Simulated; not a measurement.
Reactions of orthosilicic acid, H$_{4}$O$_{4}$Si.

Gas-phase electronic energies from the program, PBE0-D4/def2-TZVP geometries. CBS: MP2 limit from def2 TZ/QZ plus the TZ coupled-cluster correction, frozen cores. This one scheme is used for every species, atoms too. Functionals use def2-TZVPP. Open shells (•) are unrestricted, without spin–orbit coupling. Spin–orbit coupling would lower the free atoms: a little for Cl. For Ge outer-core shells are correlated without core-valence functions, so the limit isn't a true one: a few kJ/mol of doubt a bond, and 10 to 20 or more in all where bonds break to atoms. Scalar relativity is left out up to krypton. Each species was taken in one conformer, which may not be the lowest.

```
                                                                          reaction  CCSD(T)/CBS(def2) (kJ/mol)
           `O[Si](O)(O)O` + `NC(=S)[O][AlH2]` → `O[Si](O)(O)[O][AlH2]` + `NC(O)=S`                         -53
                     `O[Si](O)(O)O` + `OCN[SiH2]O` → `O[SiH2]N[Si](O)(O)O` + `OCO`                          37
                                    `O[Si](O)(O)O` + Cl• → `[O][Si](O)(O)O`• + HCl                          95
`O[Si](O)(O)O` + `C[SiH](O)[GeH2][OH]` → `C[SiH](O)[Si](O)(O)O` + `[OH][GeH2][OH]`                         102
 `O[Si](O)(O)O` + `C[SiH](O)[Si](O)(F)F` → `C[SiH](O)[Si](O)(O)O` + `O[Si](O)(F)F`                           ?
```

Fill in the missing values. (Estimate.)

The calculation gave: `O[Si](O)(O)O` + `C[SiH](O)[Si](O)(F)F` → `C[SiH](O)[Si](O)(O)O` + `O[Si](O)(F)F`: +8.9 kJ/mol.

Largest T1 diagnostic: 0.017, for `NC(=S)[O][AlH2]`.

Wall times of runs on species here (2 to 15 atoms): PBE0-D4/def2-TZVPP single point (14 runs), 0.2 to 11 s each on 2 to 4 threads, plus one NVIDIA H100 GPU for 4 of the runs; PBE0-D4/def2-TZVP vibrational analysis (7 runs), 1.5 s to 6 min each on 2 to 4 threads. They ran on various AMD EPYC, Arm Neoverse and Intel Xeon processors (where recorded). Some hosts and some GPUs were shared, so the times are rough. The program was a development build.
